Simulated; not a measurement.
Reactions of H₄NO₃Ta, SMILES `[NH2][Ta](=[O])([OH])[OH]`.

Program: an electronic-structure code. Geometries: PBE0-D4/def2-TZVP. ΔE: electronic, gas phase. CCSD(T)/CBS adds triple-zeta CCSD(T) − MP2 to the extrapolated MP2 energy (def2 sets, frozen cores). Functionals use def2-TZVPP. def2 core potentials past Kr. For Cd, Ge, Sn, Ta outer-core shells are correlated without core-valence functions, which leaves a few kJ/mol of doubt a bond. Scalar relativity is left out up to krypton. One conformer a species, not always the lowest.

| reaction | MP2/CBS(def2) (eV) | PBE0-D4 (eV) |
| --- | --- | --- |
| `[NH2][Ta](=[O])([OH])[OH]` + `[OH][GeH3]` → `[O]=[Ta]([OH])([OH])[OH]` + `[NH2][GeH3]` | 0.03 | 0.03 |
| `[NH2][Ta](=[O])([OH])[OH]` + `[F][Cd][Cl]` → `[O]=[Ta]([OH])([OH])[F]` + `[NH2][Cd][Cl]` | -0.59 | -0.59 |
| `[NH2][Ta](=[O])([OH])[OH]` + `[NH2][Sn]([F])([F])[F]` → `[NH2][Ta]([NH2])(=[O])[OH]` + `[OH][Sn]([F])([F])[F]` | 0.33 | 0.36 |
| `[NH2][Ta](=[O])([OH])[OH]` + `N=C=C(O)F` → `[NH2][Ta](=[O])([OH])[F]` + `N=C=C(O)O` | -0.63 | -0.63 |

Give the CCSD(T)/CBS values in the same order. (Estimate.)

The program gave: 0.04, -0.53, 0.33, -0.61 eV.

Largest T1 diagnostic: 0.020, for `[O]=[Ta]([OH])([OH])[F]`.

Wall times of runs on species here: CCSD(T)/def2-TZVPP single point (13 runs), 2.5 s to 8.8 min each. They ran on 2 to 4 threads of various AMD EPYC, Arm Neoverse and Intel Xeon processors (where recorded), plus one NVIDIA H100 GPU for 2 of the runs. Some shared hosts and GPUs; development build.
